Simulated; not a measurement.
Reactions of `[AlH2][BH]Cl`.

Gas-phase electronic energies from the program, PBE0-D4/def2-TZVP geometries. CCSD(T)/CBS is the MP2 limit (def2-TZVPP, def2-QZVPP) plus CCSD(T) − MP2 in def2-TZVPP, frozen cores. This one scheme is used for every species. Functionals use def2-TZVPP. B3LYP here is the variant with VWN-RPA as its local correlation; programs differ in this. For Se outer-core shells are correlated without core-valence functions, which leaves a few kJ/mol of doubt a bond. Scalar relativity is left out up to krypton. Each species was taken in one conformer, which may not be the lowest.

```
                                                               reaction  CCSD(T)/CBS(def2) (eV)
                          `[AlH2][BH]Cl` + H₂Se → `ClB[SeH]` + `[AlH3]`                   -1.10
                     `[AlH2][BH]Cl` + `N=CS` → `[AlH2]/[N]=C\S` + `BCl`                       ?
                                 `[AlH2][BH]Cl` + H₂ → `BCl` + `[AlH3]`                       ?
                         `[AlH2][BH]Cl` + `BC` → `B[CH2][AlH2]` + `BCl`                   -0.68
                   `[AlH2][BH]Cl` + `CC(O)O` → `CC(O)[O][AlH2]` + `BCl`                   -1.71
                      `[AlH2][BH]Cl` + `C[SeH]` → `C[Se]BCl` + `[AlH3]`                   -1.16
                         `[AlH2][BH]Cl` + `CF` → `F[CH2][AlH2]` + `BCl`                   -0.03
         `[AlH2][BH]Cl` + `[SiH3][SiH3]` → `[SiH3][SiH2]BCl` + `[AlH3]`                   -0.15
`[AlH2][BH]Cl` + `[CH3][AlH][SiH3]` → `[CH3][Al]([AlH2])[SiH3]` + `BCl`                   -0.36
                             `[AlH2][BH]Cl` + CH₄ → `C[BH][AlH2]` + HCl                       ?
```

(1) Fill in the missing values. (Estimate.)

Largest T1 diagnostic: 0.015, for `[AlH2]/[N]=C\S`.

Answers

(1) The program gave: `[AlH2][BH]Cl` + `N=CS` → `[AlH2]/[N]=C\S` + `BCl`: -1.26 eV; `[AlH2][BH]Cl` + H₂ → `BCl` + `[AlH3]`: -0.47 eV; `[AlH2][BH]Cl` + CH₄ → `C[BH][AlH2]` + HCl: +1.06 eV.

Wall times of runs on species here (2 to 12 atoms): PBE0-D4/def2-TZVPP single point (23 runs), 0.05 to 6.5 s each; PBE0-D4/def2-TZVP relaxation (23 runs), 0.15 s to 2 min each; CCSD(T)/def2-TZVPP single point (23 runs), 0.1 s to 7.3 min each; PBE0-D4/def2-TZVP vibrational analysis (21 runs), 0.15 s to 3.6 min each. They ran on 2 to 4 threads of various AMD EPYC and Arm Neoverse processors (where recorded). Some hosts were shared with other jobs. The program was a development build.
